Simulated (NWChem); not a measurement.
Species: C₂H₉BO; SMILES of its parts BC.CO

```xyz
13

B      0.7421    -0.7892    -0.3190
H      0.8830    -0.5341    -1.5072
H      1.7786    -1.1142     0.2446
C     -0.5447    -1.6648     0.0656
H     -0.7230    -1.7513     1.1537
H     -0.3673    -2.6945    -0.2898
H     -1.4889    -1.3406    -0.4062
C     -0.5372     1.5463    -0.1759
O      0.5313     0.7474     0.3205
H     -1.5146     1.0930     0.0454
H     -0.4011     1.5994    -1.2622
H     -0.4713     2.5547     0.2564
H      0.4791     0.6618     1.2814
```
Atoms are numbered in this order, from 1.

Computed with NWChem. Pople sets run with spherical d functions. Structure relaxed at the PBE0/def2-SVP level. Absolute isotropic GIAO shieldings of the H sites, static isolated molecule, three-fold rotors averaged.

| row | σ, B3LYP/6-31G* (ppm) | σ, BHandHLYP/pcSseg-1 (ppm) |
|---|---|---|
| H3 | 28.40 | 28.11 |
| H10 (rotor mean) | 28.47 | 27.87 |
| H2 | 28.49 | 28.25 |
| H13 | 31.01 | 30.05 |
| H5 (rotor mean) | 32.01 | withheld |

**Question.** Fit a straight line of the last column on the one before it, predict the withheld value, and compare with the run.

**Answer.** 
1. Means of the 4 shown rows: x = 29.093, y = 28.570. Slope Σ(x − x̄)(y − ȳ)/Σ(x − x̄)² = 3.785/4.907 = 0.7714; intercept 6.128.
2. The shown rows scatter about the line by 0.137 (root mean square); the largest residual is -0.22, at H10 (rotor mean).
3. At x = 32.01 (H5 (rotor mean); beyond the shown range) the line gives 30.82.
4. The run gives 31.40, +0.58 from the line, 4.2 times the scatter.
